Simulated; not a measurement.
Li₃Al⁻. The state is a doublet with charge -1. Geometry relaxed at r2SCAN-D4/def2-TZVPD.

```xyz
4

Li    1.673   -0.063    0.444
Li   -0.600   -1.735   -0.529
Li   -0.856    0.893    1.363
Al   -0.216    0.904   -1.277
```

The charge -1 doublet is spin-contaminated (final ⟨S²⟩ up to 1.30, 0.75 for a pure state). The geometry of the doublet was relaxed on an unsound state (⟨S²⟩ 1.39, where a pure state has 0.75). The structure comes from a short search, and lower isomers may exist.

**Question.** Estimate the harmonic wavenumbers at UKS r2SCAN-D4/def2-TZVPD (unscaled). Is this a minimum?

**Answer.** 51i, 161, 225, 261, 268, 325 cm⁻¹. No: 1 imaginary mode, a saddle point. Zero-point energy 7.4 kJ/mol. It took 32 s on 4 threads of Arm Neoverse V1 on a shared host.
